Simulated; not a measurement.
Results at the PBE0-D4/def2-TZVP geometry: HOMO energy (B3LYP/def2-TZVPP) -7.45 eV; LUMO energy (B3LYP/def2-TZVPP) -0.29 eV; HOMO–LUMO gap (B3LYP/def2-TZVPP) 7.15 eV.

Each molecule was computed in one conformer, which needn't be the lowest.

Q: Which molecule gave them?
A. `CC[N]([GeH3])[SiH](C)C`
B. `BN([SiH2]C)C(C)(C)C`
C. `BNCC`
D. `C[SiH2]N[SiH2]Cl`

A: B. The others give `BNCC`: -7.63, 0.00, 7.63; `CC[N]([GeH3])[SiH](C)C`: -6.29, 0.44, 6.73; `C[SiH2]N[SiH2]Cl`: -7.61, -0.03, 7.59.

B3LYP here is the variant with VWN-RPA as its local correlation; programs differ in this.

Wall-clock times of runs on species here: PBE0-D4/def2-TZVP vibrational analysis (2 runs), 2.9 to 4.1 min each. They ran on 2 to 4 threads of Arm Neoverse V1 (where recorded). Some shared hosts; development build.
